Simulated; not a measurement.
Reactions of FH$_{4}$N$_{2}$NbO, SMILES `[NH]=[Nb]([NH2])([OH])[F]`.

Isolated molecules relaxed with PBE0-D4/def2-TZVP; ΔE leaves out vibrations. CCSD(T)/CBS adds triple-zeta CCSD(T) − MP2 to the extrapolated MP2 energy (def2 sets, frozen cores). Double bonds are as drawn, so ΔE can hold a change between cis and trans. def2 core potentials past Kr. For I, In, Nb outer-core shells are correlated without core-valence functions, which leaves a few kJ/mol of doubt a bond. One conformer a species, not always the lowest.

Task: Order these by ΔE at CCSD(T)/CBS, lowest first. (An estimate is asked.)
A. `[NH]=[Nb]([NH2])([OH])[F]` + `CCCOC` → `C[O][Nb](=[NH])([OH])[F]` + `CCCN`
B. `[NH]=[Nb]([NH2])([OH])[F]` + `F/C=C(/F)I` → `[NH]=[Nb]([NH2])([F])[F]` + `O/C=C(/F)I`
C. `[NH]=[Nb]([NH2])([OH])[F]` + `C[N](C)[In]([Cl])[Cl]` → `C[N](C)[Nb](=[NH])([OH])[F]` + `[NH2][In]([Cl])[Cl]`
D. `[NH]=[Nb]([NH2])([OH])[F]` + `N[SiH](F)CO` → `[NH]=[Nb]([NH2])([NH2])[OH]` + `OC[SiH](F)F`
E. `[NH]=[Nb]([NH2])([OH])[F]` + `[SH][Al]([SH])[Cl]` → `[NH]=[Nb]([NH2])([F])[Cl]` + `[OH][Al]([SH])[SH]`

Result: B (-62.9 kJ/mol), A (-50.0 kJ/mol), C (-16.8 kJ/mol), E (-8.1 kJ/mol), D (+14.7 kJ/mol).

Largest T1 diagnostic: 0.020, for `[NH]=[Nb]([NH2])([OH])[F]`.

Wall times of runs on species here: PBE0-D4/def2-TZVP vibrational analysis (13 runs), 67 s to 3.6 min each. They ran on 2 to 4 threads of various AMD EPYC, Arm Neoverse and Intel Xeon processors (where recorded), plus one NVIDIA H100 GPU for one of the runs. Some shared hosts and GPUs; development build.
